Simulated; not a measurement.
Reactions of C₂H₈O₂Sn, SMILES `C[O][SnH]([CH3])[OH]`.

Computed with an electronic-structure code on PBE0-D4/def2-TZVP structures; ΔE is electronic, products minus reactants. CBS: MP2 limit from def2 TZ/QZ plus the TZ coupled-cluster correction, frozen cores. This one scheme is used for every species. Elements past krypton have def2 core potentials. For Br, Ge, Hf, Mg, Se, Sn outer-core shells are correlated without core-valence functions, which leaves a few kJ/mol of doubt a bond. Scalar relativity is left out up to krypton. Each species was taken in one conformer, which may not be the lowest.

| reaction | HF/CBS(def2) (eV) | MP2/CBS(def2) (eV) |
| --- | --- | --- |
| `C[O][SnH]([CH3])[OH]` + `CBC(O)F` → `C[O][SnH]([OH])[OH]` + `CBC(C)F` | -0.77 | -0.81 |
| `C[O][SnH]([CH3])[OH]` + `[CH3][Al]([OH])[AlH2]` → `[CH3][SnH]([OH])[AlH2]` + `C[O][Al]([CH3])[OH]` | -1.57 | -1.59 |
| `C[O][SnH]([CH3])[OH]` + `OC[SeH]` → `C[Se]CO` + `[CH3][SnH]([OH])[OH]` | -0.58 | -0.83 |
| `C[O][SnH]([CH3])[OH]` + `C=C[SiH](F)Br` → `[CH3][SnH]([OH])[Br]` + `C=C[SiH](F)OC` | -1.27 | -1.05 |
| `C[O][SnH]([CH3])[OH]` + `[F][Mg][Cl]` → `C[O][SnH]([OH])[Cl]` + `[CH3][Mg][F]` | 1.14 | 1.03 |
| `C[O][SnH]([CH3])[OH]` + `[OH][GeH2][SiH](O)O` → `CO[SiH](O)[GeH2][OH]` + `C[O][SnH2][OH]` | 0.76 | 1.12 |
| `C[O][SnH]([CH3])[OH]` + `C#CN` → `[CH3][SnH]([NH2])[OH]` + `C#COC` | 0.49 | 0.50 |
| `C[O][SnH]([CH3])[OH]` + `O=CCO` → `COCC=O` + `C[O][SnH2][OH]` | 0.77 | 1.13 |
| `C[O][SnH]([CH3])[OH]` + `[NH2][Hf]([OH])([OH])[OH]` → `C[O][Hf]([NH2])([OH])[OH]` + `[CH3][SnH]([OH])[OH]` | -0.16 | -0.14 |

**Question.** Give the CCSD(T)/CBS values in the same order. (An estimate is asked.)

**Answer.** Computed: -0.77, -1.50, -0.74, -1.06, 1.01, 1.02, 0.49, 1.04, -0.14 eV.

Largest T1 diagnostic: 0.015, for `[NH2][Hf]([OH])([OH])[OH]`.

Wall-clock times of runs on species here (3 to 14 atoms): PBE0-D4/def2-TZVP relaxation (26 runs), 2.8 s to 3.6 min each on 2 to 4 threads, plus one NVIDIA H100 GPU for 8 of the runs; PBE0-D4/def2-TZVP vibrational analysis (14 runs), 5.5 s to 2.6 min each on 2 to 4 threads, plus one NVIDIA H100 GPU for 2 of the runs. They ran on various AMD EPYC, Arm Neoverse and Intel Xeon processors (where recorded). Some hosts and some GPUs were shared with other jobs. The program was a development build.
